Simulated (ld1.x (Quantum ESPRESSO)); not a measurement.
## nitrogen PAW: all-electron and pseudo phase curves

N (Z = 7), PAW, made with ld1.x (Quantum ESPRESSO) 7.5 (BLYP, scalar-relativistic). Core [He], reference 2s2 2p3. Waves: 2s (bound): rcut 0.75, rcutus 1.05 bohr; 2s channel at -0.95 Ry: rcut 0.75, rcutus 1.05 bohr; 2p (bound): rcut 1.35, rcutus 1.90 bohr; 2p channel at 3.1 Ry: rcut 1.35, rcutus 1.90 bohr. Local part: all-electron potential smoothed inside 1.40 bohr (lloc = -2). Core correction: Bessel-smoothed model core inside 0.95 bohr. Augmentation charge: PSQ, inside the norm-conserving radii.

The phase is arctan(r·u′/u) with u = r·R(r), unwrapped; energies in Ry, scanned from -3 to 5 Ry. A pole is an energy at which the radial function vanishes at the test radius. The pseudo phase is shifted by a multiple of π to meet the all-electron one at the reference energy, and phase errors are pseudo minus all-electron; the curves can meet again beyond the range given. Levels narrower than the energy grid can be missing from the lists of poles.

Task: For each channel, where are the poles, and over which energies does the pseudopotential scatter like the atom?

Result:

| channel | radius (bohr) | reference energy (Ry) | poles, all-electron | poles, pseudo | unbroken range about the reference energy with phases within 0.05 rad | phase error 1 Ry above the reference energy (rad) |
| --- | --- | --- | --- | --- | --- | --- |
| s | 2.06 | -1.36 | -0.71 | -0.71 | the whole range | -0.000 |
| p | 2.06 | -0.52 | 0.15 | 0.16 | the whole range | +0.004 |

Phases in the s channel:

```json
{"E (Ry)": "-3.00", "all-electron": "1.186", "pseudo": "1.186"}
{"E (Ry)": "-2.52", "all-electron": "1.081", "pseudo": "1.081"}
{"E (Ry)": "-2.04", "all-electron": "0.789", "pseudo": "0.789"}
{"E (Ry)": "-1.56", "all-electron": "-0.521", "pseudo": "-0.521"}
{"E (Ry)": "-1.08", "all-electron": "-1.394", "pseudo": "-1.394"}
{"E (Ry)": "-0.60", "all-electron": "-1.604", "pseudo": "-1.604"}
{"E (Ry)": "-0.12", "all-electron": "-1.704", "pseudo": "-1.704"}
{"E (Ry)": "0.36", "all-electron": "-1.778", "pseudo": "-1.778"}
{"E (Ry)": "0.84", "all-electron": "-1.848", "pseudo": "-1.848"}
{"E (Ry)": "1.32", "all-electron": "-1.930", "pseudo": "-1.931"}
{"E (Ry)": "1.80", "all-electron": "-2.045", "pseudo": "-2.046"}
{"E (Ry)": "2.28", "all-electron": "-2.232", "pseudo": "-2.234"}
{"E (Ry)": "2.76", "all-electron": "-2.585", "pseudo": "-2.591"}
{"E (Ry)": "3.24", "all-electron": "-3.217", "pseudo": "-3.228"}
{"E (Ry)": "3.72", "all-electron": "-3.840", "pseudo": "-3.850"}
{"E (Ry)": "4.20", "all-electron": "-4.183", "pseudo": "-4.190"}
{"E (Ry)": "4.68", "all-electron": "-4.362", "pseudo": "-4.367"}
```

The run behind this took 0.51 s (wall time) on one thread (processor not recorded).
